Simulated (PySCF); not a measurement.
**PySCF run on At²⁺**

The script input.py:

```python
from pyscf import gto, scf, mp

mol = gto.M(
    atom='At 0 0 0',
    basis='x2c-svpall',
    charge=2,
    spin=3,
    symmetry=True,
    verbose=3,
)
mf = scf.UHF(mol)
mf = mf.sfx2c1e()
mf.kernel()
mp.MP2(mf, frozen=34).kernel()
mf.dip_moment()
print('orbital energies (hartree):', [e[max(0, n-3):n+3].round(4) for e, n in zip(mf.mo_energy, mol.nelec)])
```

```bash
$ OMP_NUM_THREADS=1 python input.py
```

It prints:

```
converged SCF energy = -22870.4837738656  <S^2> = 3.7532218  2S+1 = 4.0016106
E(UMP2) = -22870.8051124185  E_corr = -0.32133855291216
E(SCS-UMP2) = -22870.7608251234  E_corr = -0.277051257802817
Dipole moment(X, Y, Z, Debye):  0.00000, -0.00000,  0.00000
orbital energies (hartree): [array([-1.0525, -1.0525, -1.0525, -0.1266, -0.1266, -0.1266]), array([-2.5014, -2.5014, -1.4271, -0.5955, -0.5955, -0.5955])]
```

In short: E(SCF) = -22870.483774 Eh, E(MP2) − E(SCF) = -0.32134 Eh, ⟨S²⟩ = 3.753.

Run time: 3.4 s on 1 thread of Arm Neoverse V2 (shared host), peak memory 0.15 GiB.

No search for the lowest solution was made.
